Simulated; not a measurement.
**Which is lower?**

Two relaxed structures of C2H4ClSi (charge +1), singlet (PBE0-D4/def2-TZVP; forces vanish, vibrations not checked).

A:

```
atom    x (Å)    y (Å)    z (Å)
  C1   0.4565   1.1122  -0.1091
  C2   0.3109  -0.1831  -0.1664
 Si3   0.4714  -1.9618   0.0590
 Cl4  -1.0155  -1.0379  -1.2411
  H5   1.2430   1.5008   0.5342
  H6   1.4714  -2.6830  -0.7387
  H7  -0.1532   1.8202  -0.6588
  H8  -0.1792  -2.5838   1.2194
```

B:

C1  (-2.260, 0.007, -0.624)
C2  (-1.096, -0.190, -0.376)
Si3  (0.601, -0.547, -0.038)
Cl4  (1.209, 1.501, 0.860)
H5  (2.461, 1.282, 1.118)
H6  (-3.294, 0.179, -0.846)
H7  (1.530, -0.589, -1.176)
H8  (0.902, -1.407, 1.115)
(Å)

Computed with an electronic-structure code (basis: def2-TZVPP); correlated methods freeze the cores. B3LYP uses VWN-RPA correlation.

Which structure is lower at CCSD(T), and by how much? (Judge from chemistry; the value comes from the calculation.)

Computed: A, by 5.00 kcal/mol (electronic energy, against the other). By their contacts, A is C₂H₄ClSi ([CH2][C]1[SiH2][Cl]1), total charge +1 and B is C₂H₄ClSi ([CH][C][SiH2][ClH]), total charge +1.

All methods give the same order:

```
   method  E(B) − E(A) (kcal/mol)
   PBE-D4                   12.52
r2SCAN-D4                   11.27
  PBE0-D4                   12.09
 B3LYP-D4                    8.13
  wB97M-V                    8.14
       HF                    3.44
      MP2                    2.54
     CCSD                    4.47
  CCSD(T)                    5.00
```

No T1 diagnostic of these runs exceeds 0.015.

Labels in which every atom is bracketed show which atoms are joined, not bond orders.

For scale, one of the runs: CCSD(T)/def2-TZVPP, 202 basis functions, launched by `dft run in.yaml --threads 2 --pin off --events-out ev --progress --plain --max-ram 4352MiB`. Hardware: 2 CPU threads of an Arm Neoverse V1, shared host. Wall time 61 s; peak host memory 2.4 GiB.
